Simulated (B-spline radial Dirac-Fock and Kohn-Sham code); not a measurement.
Calculated with a radial B-spline solver, using relativistic Hartree-Fock (Dirac-Fock) wave functions, averaged over the configuration.

Q: This computed X-ray form factor belongs to an atom or ion in its tabulated ground configuration. Which?

| sin θ/λ (Å⁻¹) | f₀ |
| --- | --- |
| 0.2 | 29.752 |
| 0.25 | 29.615 |
| 0.3 | 29.448 |
| 0.4 | 29.032 |
| 0.9 | 25.635 |
| 1.2 | 22.993 |
| 3 | 9.965 |
| 4 | 6.722 |
| 5 | 5.266 |

A: Pb⁵²⁺, with 30 electrons in [Ar] 3d10 4s2. f₀ tends to the number of electrons as s goes to zero, which the first rows give only roughly, and the rate of fall reflects the nuclear charge, 82.

Q: This computed X-ray form factor belongs to an atom or ion in its tabulated ground configuration. Which?

```
sin θ/λ (Å⁻¹)      f₀
         0.06  61.605
         0.07  61.463
         0.14  59.912
         0.43  46.979
         1.05  23.783
         2.04  13.438
         3.17   7.778
         3.96   5.750
         4.93   4.630
```

A: Ta¹¹⁺, with 62 electrons in [Kr] 4d10 4f13 5s2 5p1. f₀ tends to the number of electrons as s goes to zero, which the first rows give only roughly, and the rate of fall reflects the nuclear charge, 73.

Q: This computed X-ray form factor belongs to an atom or ion in its tabulated ground configuration. Which?

| sin θ/λ (Å⁻¹) | f₀ |
| --- | --- |
| 0.15 | 10.970 |
| 0.25 | 10.916 |
| 0.45 | 10.733 |
| 0.6 | 10.536 |
| 0.8 | 10.206 |
| 1.2 | 9.388 |
| 3 | 5.518 |
| 4 | 3.891 |
| 5 | 2.734 |

A: Xe⁴³⁺, with 11 electrons in [Ne] 3s1. f₀ tends to the number of electrons as s goes to zero, which the first rows give only roughly, and the rate of fall reflects the nuclear charge, 54.

Q: This computed X-ray form factor belongs to an atom or ion in its tabulated ground configuration. Which?

```
sin θ/λ (Å⁻¹)      f₀
         0.04  23.957
         0.07  23.869
          0.1  23.735
         0.33  21.335
         0.49  18.695
         1.06   9.890
         1.29   7.943
         1.91   5.587
         2.32   4.718
```

A: Sr¹⁴⁺, with 24 electrons in [Ar] 3d6. f₀ tends to the number of electrons as s goes to zero, which the first rows give only roughly, and the rate of fall reflects the nuclear charge, 38.

Q: This computed X-ray form factor belongs to an atom or ion in its tabulated ground configuration. Which?

```csv
sin θ/λ (Å⁻¹),f₀
0.1,24.979
0.13,24.965
0.15,24.953
0.19,24.925
0.43,24.620
0.53,24.426
1.21,22.200
2.23,17.113
4.13,9.065
```

A: Md⁷⁶⁺, with 25 electrons in [Ar] 3d7. f₀ tends to the number of electrons as s goes to zero, which the first rows give only roughly, and the rate of fall reflects the nuclear charge, 101.
